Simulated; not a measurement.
Results of a calculation; reference values are marked as such.
Species: the bismuth ion Bi+. Configuration: [Hg] 6p2.

Code: a radial shooting solver on a logarithmic mesh with Libxc functionals. Model: Dirac Kohn-Sham, LDA (Slater exchange, Perdew-Wang correlation), spin-unpolarised, spherical densities, finite nucleus; open shells fill j = l - 1/2 first; Fermi nuclear charge, rms radius 5.5211 fm.

Energy parts (eV):
total: -586763.83
kinetic: 685150.74
electron-nucleus: -1486577.43
Hartree: 225186.21
exchange-correlation: -10523.36

Orbitals (lengths in bohr, moments of r in powers of bohr; <r^-3> diverges for s and p1/2; r(max) is where P^2 peaks):
orbital  occ.  eigenvalue (eV)  <r^-3>    r(max)       <r^4>      <r>  small-component weight
1s1/2       2        -90388.16       -  0.009669   3.340e-07  0.01581                1.00e-01
2s1/2       2        -16234.60       -   0.05647  0.00004760  0.06583                2.32e-02
2p1/2       2        -15610.95       -   0.04119  0.00002793  0.05390                2.33e-02
2p3/2       4        -13294.00   24400   0.04903  0.00004568  0.06294                2.05e-02
3s1/2       2        -3923.400       -    0.1589    0.001716   0.1712                7.82e-03
3p1/2       2        -3639.009       -    0.1478    0.001481   0.1616                7.78e-03
3p3/2       4        -3120.365    5788    0.1637    0.002125   0.1781                6.94e-03
3d3/2       4        -2649.523    1018    0.1268    0.001387   0.1545                6.83e-03
3d5/2       6        -2539.457   826.6    0.1312    0.001544   0.1595                6.61e-03
4s1/2       2        -905.0469       -    0.3566     0.03731   0.3772                2.71e-03
4p1/2       2        -781.0632       -    0.3537     0.03912   0.3779                2.62e-03
4p3/2       4        -652.9902    1435    0.3858     0.05528   0.4128                2.29e-03
4d3/2       4        -450.1110   230.0    0.3763     0.06303   0.4163                2.09e-03
4d5/2       6        -426.1985   182.2    0.3860     0.06979   0.4274                2.01e-03
5s1/2       2        -164.4867       -    0.7711      0.8602   0.8311                7.50e-04
4f5/2       6        -162.5971   40.67    0.3394      0.1014   0.4381                1.65e-03
4f7/2       8        -157.1019   38.49    0.3438      0.1072   0.4443                1.62e-03
5p1/2       2        -121.2713       -    0.8059       1.147   0.8843                6.63e-04
5p3/2       4         -96.3784   274.8    0.8827       1.708   0.9749                5.57e-04
5d3/2       4         -36.0494   29.85     1.017       4.842    1.211                3.65e-04
5d5/2       6         -33.0301   22.96     1.048       5.648    1.255                3.41e-04
6s1/2       2         -21.6377       -     1.862       40.04    2.135                1.21e-04
6p1/2       2         -12.8449       -     2.182       91.89    2.586                7.94e-05
6p3/2       0         -10.5636   24.29     2.463       146.8    2.913                6.18e-05

The highest occupied level is 6p1/2 at -12.845 eV. The electron density at the nucleus is 2.957e+06 e/bohr^3. For comparison, the ionisation energy in NIST's Atomic Spectra Database is 16.703 eV (measured). In exact Kohn-Sham theory the highest level is minus the ionisation energy, but local and semilocal functionals leave it too shallow, through self-interaction and a potential that decays too fast; potentials with the right tail come closer. Summed over all electrons, <r^2> = 58.19 bohr^2, which gives a Langevin (diamagnetic) susceptibility term of -46.1 x 10^-6 cm^3/mol. The density falls to 0.001 e/bohr^3 at r = 4.20 bohr.

Beside tabulated values, note that spin-unpolarised runs miss the spin-polarisation part of the exchange energy of open shells.

The run behind this took 0.16 s (wall time) on one thread (processor not recorded).
